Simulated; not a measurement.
input.yaml

```yaml
crystal:
  periodic: [false, false, false]
  atoms:
    - { symbol: Ta, position_ang: [0.0, 0.0, 0.0] }
    - { symbol: Cl, position_ang: [2.82, 0.0, 0.0] }
    - { symbol: F, position_ang: [0.0, 0.0, 1.93] }
    - { symbol: F, position_ang: [0.0, 0.0, -1.93] }
    - { symbol: F, position_ang: [-0.965, 1.6714, 0.0] }
    - { symbol: O, position_ang: [-1.01, -1.7493, 0.0] }
    - { symbol: H, position_ang: [-1.6563, -1.7655, 0.776] }
    - { symbol: O, position_ang: [0.7315, -1.8635, 1.1725] }
    - { symbol: Al, position_ang: [0.0236, -3.4918, 1.0465] }
    - { symbol: H, position_ang: [0.7561, -4.5995, 0.228] }
    - { symbol: H, position_ang: [-1.3292, -3.8111, 1.7545] }
    - { symbol: H, position_ang: [1.9721, -1.3075, 0.8227] }
basis:
  gaussian: { orbitals: def2-SVP }
hamiltonian:
  xc: hf
relax:
  f_tol: 0.15
  max_steps: 25
  restrain:
    - { distance: [0, 7], at: 3.22, k: 30.0 }
    - { distance: [11, 1], at: 2.57, k: 30.0 }
    - { distance: [0, 1], at: 2.47, k: 30.0 }
    - { distance: [11, 7], at: 1.01, k: 30.0 }
```

Launched with:

```bash
$ dft run input.yaml --threads 4 --pin off --max-ram 5120MiB --backend cpu --events-out ev --progress --plain --runs-dir out
```

Hardware: 4 threads of Arm Neoverse V2, on a shared host.

Roughly how long does this run take, and how much memory?

37 s, with a peak of 0.5 GiB, for 15 ionic steps.
